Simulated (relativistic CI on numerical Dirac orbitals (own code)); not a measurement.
Forbidden transitions in Ac XLVIII

Computed by Dirac-Coulomb-Breit CI, KLI orbitals optimised for each configuration, QED by a radiative potential, unscaled Slater integrals (own radial code, finite nucleus).

Configurations in the expansion (outside the closed core [Ar] 3d10): 4s²4p⁶4d⁶, 4s²4p⁶4d⁵4f, 4s²4p⁵4d⁷, 4s²4p⁴4d⁸, 4s4p⁶4d⁷, 4s4p⁶4d⁶4f, 4p⁶4d⁸, 4s4p⁵4d⁸, 4s²4p⁶4d⁵5s, 4s²4p⁶4d⁵5d, 4s²4p⁴4d⁷5s, 4s²4p⁶4d⁴5s², 4s4p⁶4d⁶5s, 4s²4p⁶4d⁵6s, 4p⁶4d⁷5s, 4s4p⁶4d⁵5s². Levels of other configurations are missing.

```
λ vac (nm)               Lower               Upper  Type   A (s⁻¹)  E lower (cm⁻¹)  E upper (cm⁻¹)
    20.330   4s²4p⁶4d⁶ ³F4 [1]  4s²4p⁶4d⁶ ³F3 [15]    M1  1.08e+05               0          491892
    21.294   4s²4p⁶4d⁶ ⁵D3 [4]  4s²4p⁶4d⁶ ¹G4 [24]    M1  7.81e+04          350669          820278
    21.625   4s²4p⁶4d⁶ ³P2 [2]  4s²4p⁶4d⁶ ³F3 [15]    M1  1.41e+05           29469          491892
    21.882   4s²4p⁶4d⁶ ³P2 [2]  4s²4p⁶4d⁶ ³D2 [14]    M1  8.43e+04           29469          486464
    22.578   4s²4p⁶4d⁶ ⁵D4 [5]  4s²4p⁶4d⁶ ³F3 [22]    M1  9.75e+04          357553          800457
    22.972   4s²4p⁶4d⁶ ⁵D1 [6]  4s²4p⁶4d⁶ ³D1 [23]    M1  5.29e+05          368878          804196
    23.434   4s²4p⁶4d⁶ ³F4 [1]  4s²4p⁶4d⁶ ³D3 [10]    M1  2.97e+05               0          426728
    23.542   4s²4p⁶4d⁶ ³G5 [7]  4s²4p⁶4d⁶ ¹G4 [24]    M1  5.94e+05          395513          820278
    23.876   4s²4p⁶4d⁶ ⁵D4 [5]  4s²4p⁶4d⁶ ³H5 [20]    M1  6.31e+04          357553          776381
    24.164   4s²4p⁶4d⁶ ⁵D3 [4]  4s²4p⁶4d⁶ ⁵D3 [19]    M1  7.29e+05          350669          764499
    24.573   4s²4p⁶4d⁶ ⁵D4 [5]  4s²4p⁶4d⁶ ⁵D3 [19]    M1  5.95e+05          357553          764499
    24.771   4s²4p⁶4d⁶ ³F2 [9]  4s²4p⁶4d⁶ ³F2 [25]    M1  4.89e+05          417965          821663
    25.035   4s²4p⁶4d⁶ ³G5 [7]  4s²4p⁶4d⁶ ¹I6 [21]    M1  1.88e+05          395513          794952
    25.172   4s²4p⁶4d⁶ ³P2 [2]  4s²4p⁶4d⁶ ³D3 [10]    M1  1.07e+05           29469          426728
    25.186   4s²4p⁶4d⁶ ⁵D4 [5]  4s²4p⁶4d⁶ ³H4 [18]    M1  1.46e+06          357553          754599
    25.284   4s²4p⁶4d⁶ ³F4 [1]   4s²4p⁶4d⁶ ³G5 [7]    M1  2.20e+05               0          395513
    25.284   4s²4p⁶4d⁶ ³H6 [8]  4s²4p⁶4d⁶ ¹I6 [21]    M1  4.38e+05          399445          794952
    25.321  4s²4p⁶4d⁶ ³D3 [10]  4s²4p⁶4d⁶ ³F2 [25]    M1  2.82e+05          426728          821663
    25.410  4s²4p⁶4d⁶ ³D3 [10]  4s²4p⁶4d⁶ ¹G4 [24]    M1  1.48e+05          426728          820278
    25.740   4s²4p⁶4d⁶ ³P2 [2]   4s²4p⁶4d⁶ ³F2 [9]    M1  6.51e+05           29469          417965
    25.891   4s²4p⁶4d⁶ ³F2 [9]  4s²4p⁶4d⁶ ³D1 [23]    M1  2.11e+05          417965          804196
    26.144   4s²4p⁶4d⁶ ³F2 [9]  4s²4p⁶4d⁶ ³F3 [22]    M1  3.12e+05          417965          800457
    26.256   4s²4p⁶4d⁶ ³G5 [7]  4s²4p⁶4d⁶ ³H5 [20]    M1  2.90e+05          395513          776381
    26.522   4s²4p⁶4d⁶ ³P0 [3]  4s²4p⁶4d⁶ ³P1 [12]    M1  4.38e+05          104772          481824
    26.530   4s²4p⁶4d⁶ ³H6 [8]  4s²4p⁶4d⁶ ³H5 [20]    M1  5.68e+05          399445          776381
    26.757  4s²4p⁶4d⁶ ³D3 [10]  4s²4p⁶4d⁶ ³F3 [22]    M1  4.81e+05          426728          800457
    26.764   4s²4p⁶4d⁶ ⁵D3 [4]  4s²4p⁶4d⁶ ⁵D2 [16]    M1  1.71e+06          350669          724302
    27.316   4s²4p⁶4d⁶ ⁵D1 [6]  4s²4p⁶4d⁶ ⁵D0 [17]    M1  2.52e+06          368878          734957
    27.849   4s²4p⁶4d⁶ ³G5 [7]  4s²4p⁶4d⁶ ³H4 [18]    M1  2.63e+05          395513          754599
    27.968   4s²4p⁶4d⁶ ³F4 [1]   4s²4p⁶4d⁶ ⁵D4 [5]    M1  9.86e+05               0          357553
    28.135   4s²4p⁶4d⁶ ⁵D1 [6]  4s²4p⁶4d⁶ ⁵D2 [16]    M1  5.39e+05          368878          724302
    28.517   4s²4p⁶4d⁶ ³F4 [1]   4s²4p⁶4d⁶ ⁵D3 [4]    M1  8.24e+05               0          350669
    28.857   4s²4p⁶4d⁶ ³F2 [9]  4s²4p⁶4d⁶ ⁵D3 [19]    M1  2.43e+05          417965          764499
    29.076  4s²4p⁶4d⁶ ³P0 [11]  4s²4p⁶4d⁶ ³D1 [23]    M1  2.80e+05          460270          804196
    29.463   4s²4p⁶4d⁶ ³P2 [2]   4s²4p⁶4d⁶ ⁵D1 [6]    M1  1.10e+06           29469          368878
    29.606  4s²4p⁶4d⁶ ³D3 [10]  4s²4p⁶4d⁶ ⁵D3 [19]    M1  8.20e+04          426728          764499
    30.452  4s²4p⁶4d⁶ ³F3 [15]  4s²4p⁶4d⁶ ¹G4 [24]    M1  4.88e+04          491892          820278
    30.500  4s²4p⁶4d⁶ ³D3 [10]  4s²4p⁶4d⁶ ³H4 [18]    M1  6.65e+04          426728          754599
    31.020  4s²4p⁶4d⁶ ³P1 [12]  4s²4p⁶4d⁶ ³D1 [23]    M1  2.32e+05          481824          804196
    31.133   4s²4p⁶4d⁶ ³P2 [2]   4s²4p⁶4d⁶ ⁵D3 [4]    M1  2.83e+05           29469          350669
    31.473  4s²4p⁶4d⁶ ³D2 [14]  4s²4p⁶4d⁶ ³D1 [23]    M1  2.03e+05          486464          804196
    31.798  4s²4p⁶4d⁶ ¹G4 [13]  4s²4p⁶4d⁶ ³F3 [22]    M1  2.42e+05          485971          800457
    34.434  4s²4p⁶4d⁶ ¹G4 [13]  4s²4p⁶4d⁶ ³H5 [20]    M1  1.38e+05          485971          776381
    35.967  4s²4p⁶4d⁶ ³D2 [14]  4s²4p⁶4d⁶ ⁵D3 [19]    M1  4.71e+04          486464          764499
    37.864   4s²4p⁶4d⁶ ³P0 [3]   4s²4p⁶4d⁶ ⁵D1 [6]    M1  1.57e+05          104772          368878
```

Terms are leading LS components. Brackets give the number of a level in order of energy, since labels repeat. The list gives strong lines, with weight on those to low levels, among the lowest 200 of 2774 levels, so that lines to higher ones, which can be the strongest, are missing. Levels whose partners in the same complex of configurations lie outside the list can be far off, and so can their lines. Rates are taken at the computed energies, electric ones in the length gauge.

At this charge energies of transitions that change n are usually good to better than 1 %, and those within a shell (Δn = 0) to a few per cent.

Task: From the table, what is the radiative lifetime of 4s²4p⁶4d⁶ ³D1?

Result: The listed rates from this level add up to about 1.46e+06 s⁻¹, 100 % of its decay; with all channels τ = 6.84e-07 s.

LS names give the leading component of a level, which can be under half, so a name can repeat, a term be missing and a line seem to break the LS rules.

The calculation behind this took 1.9 s (wall time) on one thread (processor not recorded).
